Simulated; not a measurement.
Consider the ligand exchange at a B–Br bond: `BBr` + `NC(=O)S` → `BNC(=O)S` + HBr.

Computed with an electronic-structure code on PBE0-D4/def2-TZVP structures; ΔE is electronic, products minus reactants. CCSD(T)/CBS adds triple-zeta CCSD(T) − MP2 to the extrapolated MP2 energy (def2 sets, frozen cores). DFT in def2-TZVPP. B3LYP here is the variant with VWN-RPA as its local correlation; programs differ in this. For Br outer-core shells are correlated without core-valence functions, which leaves a few kJ/mol of doubt a bond. Scalar relativity is left out up to krypton. Each species was taken in one conformer, which may not be the lowest.

Question: Is it downhill or uphill in electronic energy at CCSD(T)/CBS, and by how much? (Best estimate.)

Answer: Computed: Downhill: ΔE = -38.0 kJ/mol.

Question: What do these levels give: B3LYP-D4, BHLYP-D4, PBE0, B3LYP, r2SCAN0, HF/CBS(def2)? (Best estimate.)

Answer: Computed: B3LYP-D4 -42.4, BHLYP-D4 -41.2, PBE0 -35.8, B3LYP -39.5, r2SCAN0 -36.8, HF/CBS(def2) -35.6 kJ/mol.

Largest T1 diagnostic among the species: 0.016.

In def2-TZVPP, CCSD(T) changes the Hartree–Fock value by −6.8 kJ/mol (the triples alone add −0.9 kJ/mol) and MP2 changes it by −3.7 kJ/mol. At CCSD(T), def2-SVP lies −20.4 kJ/mol from the extrapolated value and def2-TZVPP −3.9 kJ/mol.

Wall-clock times of runs on species here (2 to 9 atoms): CCSD(T)/def2-SVP single point (4 runs), 0.45 to 3 s each; PBE0-D4/def2-TZVP vibrational analysis (4 runs), 3.5 s to 1.7 min each. They ran on 2 threads of various AMD EPYC, Arm Neoverse and Intel Xeon processors (where recorded). Some hosts were shared, and the program was a development build.
